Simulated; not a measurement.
Basis-set extrapolation for C₂H₉AlOSi, SMILES `C[O][Al]([CH3])[SiH3]` (PBE0-D4/def2-TZVP geometry, frozen core). Multiplicity 1, RHF reference.

|  | def2-TZVPP | def2-QZVPP |
| --- | --- | --- |
| HF | -686.816718 | -686.840458 |
| MP2 correlation | -0.797142 | -0.853600 |
| CCSD(T) correlation | -0.888625 | not run |

Energies in hartree. Use E(X) = E(∞) + A·exp(−7.88·√X) for Hartree–Fock and E(X) = E(∞) + B·X^(−2.97) for correlation, with X = 3 and 4, and add CCSD(T) minus MP2 of the smaller set to the MP2 limit.

Q: What is the CCSD(T) energy at the basis-set limit?

A: HF limit: -686.840458 + (-0.023740) × 0.13774 = -686.84373. MP2 limit: -0.853600 + (-0.056458) × 0.74074 = -0.89542. Higher-order term: -0.888625 − (-0.797142) = -0.09148. Total: -687.83063 hartree, 328.9 kJ/mol below CCSD(T)/def2-TZVPP.

Wall-clock times of runs on this molecule (14 atoms): PBE0-D4/def2-TZVPP single point, 3.9 s; CCSD(T)/def2-TZVPP single point, 7.6 min. They ran on 4 threads of Intel Xeon Platinum 8259CL. The hosts were shared, so the times are rough. The program was a development build.
